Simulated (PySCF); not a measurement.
Compound: C5H6BrFO.
Atom-mapped SMILES: `[CH2:1]=[CH:2][C@@H:3]1[O:4][CH2:5][C@@:6]1([F:7])[Br:8]` (hydrogens: H9, H10 on C1; H11 on C2; H12 on C3; H13, H14 on C5)

Structure used (GFN2-xTB), in Å, numbered top down from 1:
```xyz
14
C5H6BrFO angstrom
C      2.1772   -0.2994   -0.3330
C      1.3199   -0.1304    0.6546
C     -0.1233   -0.5148    0.5674
O     -0.5373   -1.0827   -0.6822
C     -1.4148   -0.0016   -0.9816
C     -1.0901    0.6659    0.3485
F     -0.5166    1.8882    0.2528
Br    -2.5611    0.8307    1.6174
H      3.2086   -0.0091   -0.2432
H      1.8689   -0.7537   -1.2594
H      1.5996    0.3202    1.5967
H     -0.4017   -1.1639    1.4072
H     -1.0824    0.5793   -1.8475
H     -2.4475   -0.3291   -1.1201
```

The closed-shell ground state was solved at several levels (PySCF, density fitting, gas phase). Relativistic effects, spin–orbit coupling among them, are left out although an element past zinc is present.

```csv
level,basis functions,HOMO (eV),LUMO (eV),gap (eV),dipole (D)
B3LYP/pcJ-1 (pcSseg-1 on Br),290,-7.57,-0.82,6.75,0.46
CAM-B3LYP/def2-SVPD,235,-9.24,0.22,9.46,0.55
```

Question: Estimate the row for PBE0/pcSseg-1, a basis of 190 functions; the other rows only guide the guess.

Answer: HOMO -7.83 eV, LUMO -0.62 eV, gap 7.21 eV, dipole 0.54 D.

Question: Over all these levels, which gives the widest orbital gap and which the narrowest?

Answer: CAM-B3LYP/def2-SVPD (range-separated hybrid) has the widest, 9.46 eV, and B3LYP/pcJ-1 (pcSseg-1 on Br) (global hybrid, 20 % exact exchange) the narrowest, 6.75 eV. Functional and basis both differ between the two, so the spread mixes both effects.

Question: How far do the dipole and the HOMO energy spread over the levels?

Answer: The dipole runs from 0.46 to 0.55 D (mean 0.52 D) and the HOMO from -9.24 to -7.57 eV.

One conformer stands for the species.

Time and hardware: 3 timed runs behind this (inputs of 14 atoms) took 35 s to 2.1 min of wall time each, on one thread of Arm Neoverse V1. Among them: PBE0/pcSseg-1 NMR shielding, 35 s; TDDFT CAM-B3LYP/def2-SVPD, 88 s. The times give a sense of scale, and aren't a controlled comparison. The hosts were shared with other jobs, which can slow a run.
